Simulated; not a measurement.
[CuMe4]- (C4H12Cu⁻) was relaxed with PBE-D4 (def2-SVPD) in these states: charge -1 singlet, charge -1 triplet. The geometries follow in no particular order.

A:

```xyz
17

Cu    0.0000   -0.0001    0.0000
C    -1.7403   -0.2477    0.9502
H    -1.6383   -0.4253    2.0413
H    -2.2675   -1.1121    0.4903
H    -2.3690    0.6545    0.7861
C    -0.9798    0.3063   -1.7144
H    -0.7281    1.3256   -2.0810
H    -2.0828    0.2158   -1.6269
H    -0.6142   -0.4220   -2.4707
C     1.7403    0.2466   -0.9504
H     2.3283   -0.6917   -0.8477
H     2.3113    1.0570   -0.4471
H     1.6361    0.4916   -2.0282
C     0.9798   -0.3053    1.7146
H     0.6659    0.4785    2.4384
H     2.0851   -0.2824    1.6137
H     0.6732   -1.2893    2.1317
```

B:

| atom | x (Å) | y (Å) | z (Å) |
| --- | --- | --- | --- |
| Cu1 | 0.387 | 0.105 | -0.259 |
| C2 | -1.032 | -1.447 | -0.439 |
| H3 | -0.848 | -2.177 | 0.370 |
| H4 | -0.819 | -1.858 | -1.444 |
| H5 | -2.030 | -0.976 | -0.380 |
| C6 | -0.348 | 1.357 | -1.686 |
| H7 | -1.460 | 1.391 | -1.651 |
| H8 | -0.054 | 1.033 | -2.712 |
| H9 | 0.022 | 2.398 | -1.539 |
| C10 | -0.455 | 1.042 | 1.435 |
| H11 | 0.349 | 1.730 | 1.759 |
| H12 | -0.651 | 0.246 | 2.176 |
| H13 | -1.371 | 1.573 | 1.116 |
| C14 | 1.860 | -0.944 | 0.674 |
| H15 | 1.493 | -1.382 | 1.629 |
| H16 | 2.739 | -0.301 | 0.914 |
| H17 | 2.219 | -1.787 | 0.038 |

Judge from the bond lengths which geometry belongs to which state (an estimate).

A is the charge -1 singlet (Cu1–C2 1.998 Å, Cu1–C10 1.998 Å, Cu1–C6 1.998 Å); B is the charge -1 triplet (Cu1–C2 2.111 Å, Cu1–C10 2.111 Å, Cu1–C6 2.035 Å).

At PBE-D4/def2-SVPD the highest occupied level of the charge -1 triplet lies above zero (up to 0.90 eV). The electron is either unbound and held by the finite basis, or the level is raised by self-interaction error.

Timing: of two timed runs behind this (PBE-D4/def2-SVPD relaxation; inputs of 17 atoms), the shorter needed 15 s of wall time and the longer 42 s, on 4 threads of Intel Xeon 6975P-C. Launch command: `dft run in.yaml --threads 4 --pin off --events-out ev --progress --plain --max-ram 8704MiB`. The hosts were shared, so the times are rough. The program was a development build.
